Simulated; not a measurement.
Reactions of BFH2O2, SMILES `OB(O)F`.

Program: an electronic-structure code. Geometries: PBE0-D4/def2-TZVP. ΔE: electronic, gas phase. CBS: MP2 limit from def2 TZ/QZ plus the TZ coupled-cluster correction, frozen cores. This one scheme is used for every species. DFT in def2-TZVPP. Elements past krypton have def2 core potentials. For Br, Ge, In, Se outer-core shells are correlated without core-valence functions, which leaves a few kJ/mol of doubt a bond. Scalar relativity is left out up to krypton. One conformer a species, not always the lowest.

```csv
reaction,PBE0-D4 (eV),MP2/CBS(def2) (eV),CCSD(T)/CBS(def2) (eV)
`OB(O)F` + `[InH3]` → `O[B](F)[InH2]` + H₂O,1.47,1.41,1.43
`OB(O)F` + `CC[SeH]` → `CC[Se]B(O)O` + H–F,0.84,0.72,0.81
`OB(O)F` + CH₃SH → `CSB(O)F` + H₂O,0.61,0.57,0.62
`OB(O)F` + `CC(C)OB(S)Cl` → `CC(C)OB(O)F` + `OB(S)Cl`,0.03,0.07,0.05
`OB(O)F` + `C=CCO` → `C=CCOB(O)O` + H–F,0.21,0.13,0.15
`OB(O)F` + `C#C[SiH2]S[SiH3]` → `OB(F)S[SiH3]` + `C#C[SiH2]O`,0.47,0.42,0.41
`OB(O)F` + H–F → `OB(F)F` + H₂O,-0.13,-0.12,-0.14
`OB(O)F` + `[CH3][GeH3]` → `[CH3][GeH2][B](O)O` + H–F,1.61,1.57,1.59
`OB(O)F` + HBr → `OB(O)Br` + H–F,0.65,0.55,0.63
`OB(O)F` + silanol → `OB(O)O[SiH3]` + H–F,0.13,0.07,0.08
```

Largest T1 diagnostic: 0.014, for `O[B](F)[InH2]`.

Wall-clock times of runs on species here: PBE0-D4/def2-TZVP vibrational analysis (18 runs), 0.8 s to 3.3 min each. They ran on 2 to 4 threads of various AMD EPYC, Arm Neoverse and Intel Xeon processors (where recorded). Some shared hosts; development build.
